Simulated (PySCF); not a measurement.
**Vertical ionisation of several complexes**

Computed with PySCF 2.14.0, r2SCAN, def2-SVP on the ligands and scalar-relativistic core potentials on the metal (def2; Stuttgart 1997 for actinides; CRENBL for Ra), no spin-orbit coupling, vacuum. One electron is taken off at the relaxed geometry; the lower of the one or two spin states computed is given. Charges are Mulliken's.

```
    compound    state  point group  M–first ligand (Å)  ionisation energy (eV)  −ε(HOMO) (eV)  state after  change of charge on M (e)  spin on M after (e)
    Tl(CH3)3  singlet          C3v               2.247                    8.41           5.80      doublet                       0.12                 0.16
At(CH3)2(OH)  singlet           Cs               2.386                    7.75           5.03      doublet                       0.09                -0.08
         TlH  singlet          C∞v               1.921                    7.84           4.93      doublet                       0.65                 0.32
        WOF3  doublet           Cs               1.702                    9.53           6.13      singlet                       0.44                 0.00
     ThO(NH)  singlet           Cs               1.897                    7.78           4.81      doublet                       0.66                 0.03
```

Problem. What follows for compound Os(NH3)4, state singlet, point group C4v, M–first ligand (Å) 2.113?

Solution. ionisation energy (eV): 3.15, −ε(HOMO) (eV): 0.81, state after: doublet, change of charge on M (e): 0.67, spin on M after (e): 1.05.

One start shape was tried for each compound. Distances are means of the shortest metal–ligand contacts. Open shells may have lower solutions than those found. Not shown here to be minima: Tl(CH3)3, At(CH3)2(OH), TlH, Os(NH3)4, WOF3, ThO(NH). Where the spin on M lies well between 0 and 1 the hole is shared, which such functionals overdo.

Timing: 18 timed runs behind this (inputs of 2 to 17 atoms) took 0.6 s to 2.9 min of wall time each (median 28 s), on 2 to 4 threads of various Arm Neoverse and Intel Xeon processors. The hosts were shared with other jobs, which can slow a run.
